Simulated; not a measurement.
**Reading a saddle point**

A first-order saddle point of C2H8MgO, singlet, PBE0-D4/def2-TZVP, with one imaginary mode of 1036i cm⁻¹:

```xyz
12
angstrom
Mg -0.0190 -0.8933 0.2484
H -0.9249 -1.3306 -1.3739
C 0.7476 -1.6891 2.0076
H -0.7513 -0.2718 -1.3916
O -0.2948 0.6818 -0.8306
C -0.3542 1.9884 -1.3305
H 0.3760 -2.7023 2.1907
H 0.4805 -1.0855 2.8812
H 1.8411 -1.7490 1.9854
H -1.3919 2.3109 -1.4673
H 0.1649 2.0654 -2.2917
H 0.1262 2.6750 -0.6277
```

Computed with an electronic-structure code (basis: def2-TZVPP and def2-QZVPP); correlated methods freeze the cores. The outer core shell of Li, Na, Mg and K is correlated. The def2 sets are not built for correlating such inner shells, so the correlated values are less sure here. Extrapolation: Hartree–Fock as exp(−7.88 √X), correlation as X^−2.97.

Which contacts change along the imaginary mode, and what lies on either side? (A judgement: the text doesn't fix the answer.)

Computed: The step is CH₄Mg ([CH3][MgH]) + CH₄O ([CH3][OH]) → C₂H₆MgO ([CH3][O][Mg][CH3]) + H₂, with the molecules in contact on both sides. Shortening one way: Mg1–O5, H2–H4; lengthening the same way: Mg1–H2, H4–O5.
```tsv
pair	one side (Å)	saddle (Å)	other side (Å)
Mg1–O5	2.09	1.93	1.77
H2–H4	2.91	1.07	0.75
Mg1–H2	1.74	1.91	2.53
H4–O5	0.96	1.20	2.64
```

Which side is lower, and how far does the saddle lie above each? (An estimate is asked for; the value comes from the calculation.)

By the calculation: The side with Mg1–O5, H2–H4 short is lower by 37.4 kJ/mol; the saddle lies 75.2 kJ/mol above it and 37.8 kJ/mol above the other (CCSD(T) at an estimated basis limit (MP2 extrapolated from triple and quadruple zeta, plus CCSD(T) − MP2 in triple zeta); electronic energies).

No T1 diagnostic of these runs exceeds 0.012.

Labels in which every atom is bracketed show which atoms are joined, not bond orders.

For scale, one of the runs: CCSD(T)/def2-TZVPP, 237 basis functions, launched by `dft run in.yaml --threads 4 --pin off --events-out ev --progress --plain --max-ram 9574MiB`. The run took 2 min on 4 CPU threads of an Arm Neoverse V2 (shared host), with 4.9 GiB of host memory at its peak.
